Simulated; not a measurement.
All-electron atom: Kr VI in [Ar] 3d10 4s2 4p1. Calculated with a radial shooting solver on a logarithmic mesh with Libxc functionals: Dirac Kohn-Sham, PBEsol, spin-unpolarised, spherical densities, finite nucleus; open shells are shared between the two j in proportion to 2j + 1; Fermi nuclear charge, rms radius 4.1884 fm.

Spin-orbit splittings of the eigenvalues, e(l+1/2) - e(l-1/2), with zeta = 2 splitting/(2l+1) and mean radii in bohr:

shell  occ.  splitting (eV)  zeta (eV)  <r> j=l-1/2  <r> j=l+1/2
2p        6           53.80      35.87       0.1574       0.1614
3p        6           7.955      5.303       0.5323       0.5426
3d       10           1.320     0.5282       0.5479       0.5517
4p        1           1.094     0.7296        1.526        1.548

Cost: the run behind this needed 0.13 s (wall time) on one thread of Arm Neoverse N1. The host was shared with other jobs, which can slow a run.
